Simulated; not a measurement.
Values are calculated unless marked as measured or tabulated.
Problem. Th30+, 60 electrons, occupied as [Kr] 4d10 4f14. Level of theory: scalar-relativistic Kohn-Sham, SCAN, spin-polarised, spherical densities, finite nucleus; meta-GGA in the generalised Kohn-Sham scheme; Fermi nuclear charge, rms radius 5.7848 fm (a radial shooting solver on a logarithmic mesh with Libxc functionals). Some entries of the table are withheld. Estimate them.

orbital  occ.  eigenvalue (hartree)  r(max) (bohr)  <r> (bohr)
1s          2             -4075.801       0.008451         (1)
2s          2             -782.7298        0.04991     0.05918
2p          6             -660.4557        0.04241     0.05483
3s          2                   (2)         0.1409      0.1524
3p          6             -185.1409         0.1431      0.1561
3d         10             -154.2874         0.1170      0.1419
4s          2             -77.38776         0.3137      0.3289
4p          6             -65.99019         0.3333      0.3513
4d         10                   (3)            (4)         (5)
4f         14             -41.52460         0.2906      0.3527

Solution. 
(1) 1s <r> (bohr): 0.01410
(2) 3s eigenvalue (hartree): -219.4734
(3) 4d eigenvalue (hartree): -54.12012
(4) 4d r(max) (bohr): 0.3355
(5) 4d <r> (bohr): 0.3618

Cost: the calculation behind this took 0.27 s on one thread (processor not recorded).
